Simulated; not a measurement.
Correlation energies from several functionals, in hartree. Species: N4+ [He] 2s1; Xe [Xe]; H 1s1. All-electron calculation, non-relativistic Kohn-Sham, exchange-only LDA, spin-polarised, spherical densities, point nucleus. Program: a radial shooting solver on a logarithmic mesh with Libxc functionals. Every spin shell is full or empty, so the densities are truly spherical. Functionals are evaluated on that one density, not self-consistently.

| functional | N4+ | Xe | H |
|---|---|---|---|
| PW92 | -0.21424 | -5.1757 | -0.021565 |
| VWN5 | -0.21527 | -5.1976 | -0.021526 |
| Wigner | -0.11379 | -2.8807 | 0 |
| PBEsol | -0.073688 | -3.2925 | -0.0075997 |
| PW91 | -0.069414 | -3.1437 | -0.0062563 |
| AM05 | -0.18751 | -4.8259 | -0.018837 |
| OP (B88) | -0.078100 | -2.6648 | 0 |
| TPSS | -0.055072 | -2.9149 | 0 |
| revTPSS | -0.057607 | -2.9506 | 0 |
| SCAN | -0.055917 | -2.9059 | 0 |
| Tao-Mo | -0.039677 | -2.8146 | 0 |

Timing: 3 timed runs behind this needed 0.12 to 0.4 s of wall time each, on one thread (processor not recorded).
